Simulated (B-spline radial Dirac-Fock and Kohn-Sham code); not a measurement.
In the model described below, an L1 (2s) vacancy in protactinium as Pa³⁺, configuration [Rn] 5f2, lives for 0.041 fs, which corresponds to a natural width of 16.2 eV. Out of 1000 such holes, about 143 decay by emitting a photon, 720 by a Coster-Kronig transition that moves the hole within the L shell, and the rest by ordinary Auger emission. The strongest X-ray line is Lβ4 (L1-M2) at 16103.2 eV, with 35 % of the radiative rate. The strongest electron group is L1-L3M5 near 785 eV, with 30 % of the non-radiative rate. The Coster-Kronig yields by final subshell (the deeper hole where both stay in the shell) are L2 0.051, L3 0.669. Independent-particle models tend to overestimate Coster-Kronig rates.

Input file task.json (cfg lists n, l and occupation; rrms is the nuclear radius in fm):

```json
{"items": [{
  "Z": 91,
  "q": 3,
  "cfg": [[1, 0, 2], [2, 0, 2], [2, 1, 6], [3, 0, 2], [3, 1, 6], [3, 2, 10], [4, 0, 2], [4, 1, 6], [4, 2, 10], [4, 3, 14], [5, 0, 2], [5, 1, 6], [5, 2, 10], [5, 3, 2], [6, 0, 2], [6, 1, 6]],
  "A": 231,
  "rrms": 5.6995,
  "do": ["binding", "quiet", "decay"],
  "holes": ["K", "L1", "L2", "L3", "M1", "M2", "M3", "M4", "M5", "N1", "N2", "N3", "N4", "N5", "N6", "N7"]
}]}
```

Command: `python xray_run.py task.json out`

Calculated with a radial B-spline solver, using independent-particle radiative and Coulomb Auger rates from relativistic LDA hole-state orbitals, with Dirac-Fock energies.
